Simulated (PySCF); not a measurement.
## Spin states and ions at one geometry of [Ra(NH3)2]2+

PySCF 2.14.0, RKS B3LYP, Ra CRENBL with ECP78, N def2-SVP, H def2-SVP; non-relativistic Hamiltonian with scalar-relativistic core potentials where named; density fitting; no spin-orbit coupling; singlets restricted, open shells unrestricted. The geometry is relaxed for charge +2, singlet, vacuum:

```xyz
9

Ra   -0.1967   -1.5100   -0.0002
N     0.0320    0.2228    2.3083
H     0.8666    0.8243    2.3350
H    -0.7423    0.8879    2.4385
H     0.0699   -0.2727    3.2102
N     0.0273    0.2227   -2.3082
H     0.8884    0.1060   -2.8605
H    -0.7177    0.1020   -3.0082
H     0.0073    1.2333   -2.1148
```

Energies count from the relaxed state; an electron taken off or put on is at rest in vacuum. Charges and spins are Mulliken's.

Order these states by energy, lowest first.
A. charge +2, singlet, vacuum
B. charge +1, doublet, vacuum
C. charge +2, triplet, vacuum
D. charge +3, doublet, vacuum

B (-8.28 eV), A (0.00 eV), C (7.02 eV), D (19.70 eV).

How do charge and spin on the first atom follow?


| state | spin squared | charge on Ra1 (e) | spin on Ra1 (e) | dipole about the centre of mass (D) |
| --- | --- | --- | --- | --- |
| charge +2, singlet, vacuum | 0.00 | 1.64 | 0.00 | 2.99 |
| charge +2, triplet, vacuum | 2.01 | 0.90 | 0.98 | 7.41 |
| charge +3, doublet, vacuum | 0.76 | 1.82 | 0.02 | 8.77 |
| charge +1, doublet, vacuum | 0.75 | 0.73 | 0.97 | 3.85 |

With an electron taken off (doublet) the charges change, summed by element, by Ra +0.17 e, N +0.36 e, H +0.47 e. The vertical ionisation energy is 19.70 eV, against −ε(HOMO) = 17.32 eV of the relaxed state. The level lies 2.4 eV too high, as is usual for semilocal functionals and global hybrids, which keep a self-interaction error.

With an electron put on (doublet) the charges change, summed by element, by Ra -0.91 e, N +0.09 e, H -0.18 e. The vertical electron affinity is 8.28 eV, against −ε(LUMO) = 9.83 eV of the relaxed state.

Open shells may have lower solutions than those found.

Cost: 5 timed runs behind this (inputs of 9 atoms) took 2.9 to 72 s of wall time each (median 3.5 s), on 2 threads of Intel Xeon Platinum 8375C (Ice Lake). The hosts were shared, so the times are rough.
